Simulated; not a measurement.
Neutral fermium, configuration [Rn] 5f12 7s2.

Calculated with a radial shooting solver on a logarithmic mesh with Libxc functionals: scalar-relativistic Kohn-Sham, LDA (Slater exchange, VWN5 correlation), spin-polarised, spherical densities, finite nucleus; open shells are filled with parallel spins first (spin-orbit coupling, left out, can overturn this in heavy ions); Fermi nuclear charge, rms radius 5.89 fm (estimated from 0.836 A^(1/3) + 0.57 fm); hard spherical wall at 20 bohr.

Energy parts (eV):
| part | energy |
|---|---|
| total | -943587.26 |
| kinetic | 1152425.83 |
| electron-nucleus | -2428810.48 |
| Hartree | 347329.31 |
| exchange-correlation | -14531.91 |

Orbitals (lengths in bohr, moments of r in powers of bohr; r(max) is where P^2 peaks):
\begin{tabular}{lrrrrrr}
orbital & occ. & eigenvalue (eV) & r(max) & <1/r> & <r^4> & <r> \\ \hline
1s up & 1 & -142456.8 & 0.006926 & 143.6 & 1.242e-07 & 0.01201 \\
1s down & 1 & -142456.8 & 0.006926 & 143.6 & 1.242e-07 & 0.01201 \\
2s up & 1 & -27529.39 & 0.04228 & 33.92 & 0.00001627 & 0.05035 \\
2s down & 1 & -27529.37 & 0.04228 & 33.92 & 0.00001627 & 0.05035 \\
2p up & 3 & -22141.42 & 0.03708 & 26.91 & 0.00001626 & 0.04812 \\
2p down & 3 & -22141.41 & 0.03708 & 26.91 & 0.00001626 & 0.04812 \\
3s up & 1 & -7130.180 & 0.1204 & 12.39 & 0.0005722 & 0.1302 \\
3s down & 1 & -7129.905 & 0.1204 & 12.39 & 0.0005721 & 0.1302 \\
3p up & 3 & -5662.617 & 0.1253 & 10.45 & 0.0007316 & 0.1364 \\
3p down & 3 & -5662.328 & 0.1253 & 10.45 & 0.0007316 & 0.1364 \\
3d up & 5 & -4546.871 & 0.1029 & 9.592 & 0.0005721 & 0.1247 \\
3d down & 5 & -4546.634 & 0.1029 & 9.592 & 0.0005721 & 0.1247 \\
4s up & 1 & -1899.458 & 0.2670 & 5.435 & 0.01110 & 0.2796 \\
4s down & 1 & -1899.255 & 0.2670 & 5.434 & 0.01109 & 0.2796 \\
4p up & 3 & -1421.630 & 0.2896 & 4.664 & 0.01615 & 0.3049 \\
4p down & 3 & -1421.441 & 0.2896 & 4.664 & 0.01614 & 0.3049 \\
4d up & 5 & -996.9108 & 0.2920 & 4.207 & 0.01982 & 0.3151 \\
4d down & 5 & -996.7026 & 0.2920 & 4.207 & 0.01980 & 0.3150 \\
4f up & 7 & -567.0561 & 0.2494 & 3.869 & 0.02010 & 0.3047 \\
4f down & 7 & -566.7680 & 0.2494 & 3.869 & 0.02008 & 0.3047 \\
5s up & 1 & -436.4195 & 0.5428 & 2.521 & 0.1797 & 0.5666 \\
5s down & 1 & -435.5800 & 0.5426 & 2.523 & 0.1794 & 0.5663 \\
5p up & 3 & -282.6332 & 0.6082 & 2.139 & 0.3067 & 0.6432 \\
5p down & 3 & -281.6072 & 0.6079 & 2.141 & 0.3061 & 0.6428 \\
5d up & 5 & -137.1075 & 0.6782 & 1.795 & 0.5927 & 0.7433 \\
5d down & 5 & -135.9553 & 0.6778 & 1.796 & 0.5924 & 0.7430 \\
5f up & 7 & -5.6761 & 0.8255 & 1.212 & 6.291 & 1.118 \\
5f down & 5 & -4.6147 & 0.8256 & 1.203 & 7.194 & 1.134 \\
6s up & 1 & -60.5538 & 1.138 & 1.063 & 4.444 & 1.251 \\
6s down & 1 & -59.5803 & 1.140 & 1.060 & 4.503 & 1.254 \\
6p up & 3 & -25.4883 & 1.394 & 0.8058 & 13.26 & 1.607 \\
6p down & 3 & -24.8135 & 1.398 & 0.8004 & 13.66 & 1.616 \\
6d up & 0 & -0.7454 & 2.386 & 0.3519 & 940.9 & 3.903 \\
6d down & 0 & -0.6210 & 2.466 & 0.3373 & 1137 & 4.088 \\
6f up & 0 & 1.3915 & 13.34 & 0.08373 & 34550 & 12.76 \\
6f down & 0 & 1.3909 & 13.33 & 0.08381 & 34530 & 12.75 \\
7s up & 1 & -4.2851 & 3.148 & 0.3295 & 431.1 & 3.786 \\
7s down & 1 & -4.2023 & 3.176 & 0.3263 & 447.4 & 3.821 \\
7p up & 0 & -0.8991 & 4.966 & 0.2018 & 3121 & 6.113 \\
7p down & 0 & -0.8805 & 5.012 & 0.2002 & 3211 & 6.162 \\
\end{tabular}

The highest occupied level is 7s down at -4.202 eV. The electron density at the nucleus is 1.362e+07 e/bohr^3 (large components only). Spin moment in Bohr magnetons: 2. The density falls to 0.001 e/bohr^3 at r = 4.99 bohr. The spin density at the nucleus is -0.17 e/bohr^3 (1s 0.01, 2s -1.97, 3s -8.26, 4s 5.84, 5s -27.99, 6s 25.39, 7s 6.83). The pressure on the wall is 1.56e-07 GPa.

Run time: the run behind this needed 0.55 s on one thread (processor not recorded).
